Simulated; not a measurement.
Relaxation of a periodic cell of 20 atoms, C$_{9}$N (surface graphene monolayer, adsorbate N2), to a largest force component of 0.03 eV/Å in at most 60 steps.

These are results of DFT PBE-D3(BJ), scalar-relativistic, plane waves, PAW, not measurements. Settings: PAW set soft_1, cutoff 420 eV, k mesh 2x2x1, gaussian smearing 0.02 eV, no spin polarisation.

```xyz
20
Lattice="7.3980 0.0000 0.0000 -3.6990 6.4069 0.0000 0.0000 0.0000 11.0000" Properties=species:S:1:pos:R:3:forces:R:3
C 0.000 0.000 1.000 0.01 -0.11 -0.16
C 1.233 0.712 1.000 0.14 -0.16 0.03
C -1.233 2.136 1.000 -0.40 -0.12 -0.27
C 0.000 2.847 1.000 0.24 0.17 0.00
C -2.466 4.271 1.000 -0.11 0.10 0.01
C -1.233 4.983 1.000 0.07 0.15 0.03
C 2.466 0.000 1.000 -0.30 -0.22 -0.01
C 3.699 0.712 1.000 0.14 0.26 -0.83
C 1.233 2.136 1.000 -0.11 0.09 0.03
C 2.466 2.847 1.000 0.04 0.20 0.02
C 0.000 4.271 1.000 -0.06 -0.06 -0.15
C 1.233 4.983 1.000 0.20 -0.47 -0.94
C 4.932 0.000 1.000 -0.62 0.12 -3.65
C 6.165 0.712 1.000 0.42 0.37 -1.40
C 3.699 2.136 1.000 0.01 -0.15 -0.01
C 4.932 2.847 1.000 0.23 -0.18 0.08
C 2.466 4.271 1.000 -0.39 -0.18 -0.08
C 3.699 4.983 1.000 0.32 0.13 0.05
N 5.456 0.390 3.000 -3.07 -3.43 4.72
N 4.691 -0.469 3.100 3.24 3.48 2.52
```

Task: Where does it end, and by what steps?

Result: The forces met the threshold. The force dipped under the threshold on the way, but the program's further checks kept it going. Limits of this set-up: coarse k mesh, slab without dipole correction, a typed lattice constant that wasn't relaxed here. After 43 steps the energy has fallen by 2.556 eV; N19 moved furthest, 1.88 Å.

```csv
step,energy less start (eV),largest force component (eV/Å),accepted
0,0.0000,4.723,yes
2,-2.0385,0.958,yes
4,-2.4393,0.482,yes
6,-2.4378,3.514,no
8,-2.5387,0.320,yes
10,-2.5470,0.080,yes
12,-2.5474,0.031,yes
14,-2.5476,0.094,yes
16,-2.5480,0.067,yes
18,-2.5488,0.339,yes
20,-2.5493,0.234,yes
22,-2.5514,0.051,yes
24,-2.5525,0.055,yes
26,-2.5527,0.024,yes
28,-2.5527,0.278,yes
30,-2.5528,0.216,no
32,-2.5528,0.177,no
34,-2.5532,0.072,yes
36,-2.5543,0.049,yes
38,-2.5546,0.112,yes
40,-2.5557,0.062,no
42,-2.5551,0.098,no
43,-2.5559,0.026,yes
```

```xyz
20
Lattice="7.3980 0.0000 0.0000 -3.6990 6.4069 0.0000 0.0000 0.0000 11.0000" Properties=species:S:1:pos:R:3
C -0.120 0.065 0.874
C 1.126 0.784 0.877
C -1.352 2.215 0.878
C -0.120 2.926 0.878
C -2.573 4.343 0.877
C -1.352 5.047 0.878
C 2.347 0.079 0.878
C 3.579 0.791 0.878
C 1.126 2.207 0.878
C 2.347 2.912 0.877
C -0.120 4.336 0.878
C 1.126 5.055 0.875
C 4.825 0.072 0.875
C 6.046 0.776 0.874
C 3.579 2.200 0.878
C 4.825 2.920 0.878
C 2.347 4.351 0.874
C 3.579 5.062 0.873
N 6.630 -0.505 4.160
N 5.590 -0.869 4.161
```

Whether the end is a true minimum wasn't checked by a vibrational analysis.

Time of the run: 4.5 min on 1 thread of Intel(R) Xeon(R) Platinum 8375C CPU @ 2.90GHz (Ice Lake), with other jobs on the host, peak memory 0.67 GiB.
